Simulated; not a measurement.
Reactions of Cl$_{6}$H$_{2}$Si$_{2}$Sn (`Cl[Si](Cl)(Cl)[SnH2][Si](Cl)(Cl)Cl`).

Isolated molecules relaxed with PBE0-D4/def2-TZVP; ΔE leaves out vibrations. CBS: MP2 limit from def2 TZ/QZ plus the TZ coupled-cluster correction, frozen cores. This one scheme is used for every species. Functionals use def2-TZVPP. def2 core potentials past Kr. For Se, Sn outer-core shells are correlated without core-valence functions, which leaves a few kJ/mol of doubt a bond. Scalar relativity is left out up to krypton. One conformer a species, not always the lowest.

```csv
reaction,CCSD(T)/CBS(def2) (eV)
`Cl[Si](Cl)(Cl)[SnH2][Si](Cl)(Cl)Cl` + H₂Se → `Cl[Si](Cl)(Cl)[SeH]` + `Cl[Si](Cl)(Cl)[SnH3]`,-0.27
`Cl[Si](Cl)(Cl)[SnH2][Si](Cl)(Cl)Cl` + `S[SiH2]Cl` → `Cl[SiH2]S[Si](Cl)(Cl)Cl` + `Cl[Si](Cl)(Cl)[SnH3]`,-0.29
`Cl[Si](Cl)(Cl)[SnH2][Si](Cl)(Cl)Cl` + CH₃SH → `CS[Si](Cl)(Cl)Cl` + `Cl[Si](Cl)(Cl)[SnH3]`,-0.32
`Cl[Si](Cl)(Cl)[SnH2][Si](Cl)(Cl)Cl` + `C=CS` → `C=CS[Si](Cl)(Cl)Cl` + `Cl[Si](Cl)(Cl)[SnH3]`,?
```

Fill in the missing values. (An estimate is asked.)

The calculation gave: `Cl[Si](Cl)(Cl)[SnH2][Si](Cl)(Cl)Cl` + `C=CS` → `C=CS[Si](Cl)(Cl)Cl` + `Cl[Si](Cl)(Cl)[SnH3]`: -0.22 eV.

Largest T1 diagnostic: 0.012, for `C=CS`.

Wall-clock times of runs on species here: PBE0-D4/def2-TZVP vibrational analysis (8 runs), 4.5 s to 6.9 min each. They ran on 2 to 4 threads of various AMD EPYC, Arm Neoverse and Intel Xeon processors (where recorded), plus one NVIDIA H100 GPU for one of the runs. Some shared hosts and GPUs; development build.
